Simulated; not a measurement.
Ra3+, 85 electrons, occupied as [Xe] 4f14 5d10 6s1.5 6p5 6d0.5 (fractional occupations, a model configuration).

Method: Dirac Kohn-Sham, PBE, spin-unpolarised, spherical densities, finite nucleus; open shells are shared between the two j in proportion to 2j + 1; Fermi nuclear charge, rms radius 5.7211 fm; computed with a radial shooting solver on a logarithmic mesh with Libxc functionals.

Energy parts (eV):
| part | energy |
|---|---|
| total | -681269.40 |
| kinetic | 815161.63 |
| electron-nucleus | -1739291.10 |
| Hartree | 254851.62 |
| exchange-correlation | -11991.55 |

Orbitals (lengths in bohr, moments of r in powers of bohr):
orbital,occ.,eigenvalue (eV),<r^4>
1s1/2,2,-103927.5,2.478e-07
2s1/2,2,-19103.61,0.00003437
2p1/2,2,-18408.78,0.00001988
2p3/2,4,-15333.80,0.00003509
3s1/2,2,-4758.205,0.001227
3p1/2,2,-4439.652,0.001048
3p3/2,4,-3739.724,0.001588
3d3/2,4,-3221.838,0.001019
3d5/2,6,-3076.669,0.001150
4s1/2,2,-1187.407,0.02562
4p1/2,2,-1045.322,0.02641
4p3/2,4,-867.1363,0.03881
4d3/2,4,-637.0858,0.04215
4d5/2,6,-603.9780,0.04703
4f5/2,6,-302.8848,0.05612
4f7/2,8,-294.6521,0.05930
5s1/2,2,-267.8953,0.5076
5p1/2,2,-214.9646,0.6310
5p3/2,4,-175.8343,0.9417
5d3/2,4,-98.6932,1.798
5d5/2,6,-93.0993,2.035
6s1/2,1.5,-59.6480,12.78
6p1/2,1.66667,-44.9761,20.52
6p3/2,3.33333,-38.5720,31.08
6d3/2,0.2,-21.2527,109.6
6d5/2,0.3,-20.6245,121.8
7s1/2,0,-20.2879,270.9
5f5/2,0,-20.1195,31.92
5f7/2,0,-19.7035,34.63

The highest occupied level is 6d5/2 at -20.624 eV. The density falls to 0.001 e/bohr^3 at r = 3.90 bohr. Summed over all electrons, <r^2> = 53.51 bohr^2, which gives a Langevin (diamagnetic) susceptibility term of -42.4 x 10^-6 cm^3/mol. The electron density at the nucleus is 4.434e+06 e/bohr^3.

Run time: the run behind this took 0.19 s (wall time) on one thread (processor not recorded).
